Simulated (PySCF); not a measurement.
Two spin states of each member, CXY, Y = silyl. All species are isolated molecules in the gas phase. Strings in code marks are SMILES.

A: X = ethynyl, multiplicity 3 (`C#C[C][SiH3]`)
B: X = boryl, multiplicity 3 (`B[C][SiH3]`)
C: X = mercapto, multiplicity 1 (`[SiH3][C]S`)
D: X = isocyano, multiplicity 3 (`[C-]#[N+][C][SiH3]`)
E: X = AlH2, multiplicity 3 (`[AlH2][C][SiH3]`)
F: X = formyl, multiplicity 3 (`O=C[C][SiH3]`)

**Question.** Order them by dipole moment (lowest first) at the level PBE-D3(BJ)/def2-TZVP // PBE0-D3(BJ)/def2-TZVP (PySCF).

**Answer.** E (0.23 D), A (0.59 D), B (0.82 D), C (1.58 D), F (3.00 D), D (3.54 D)
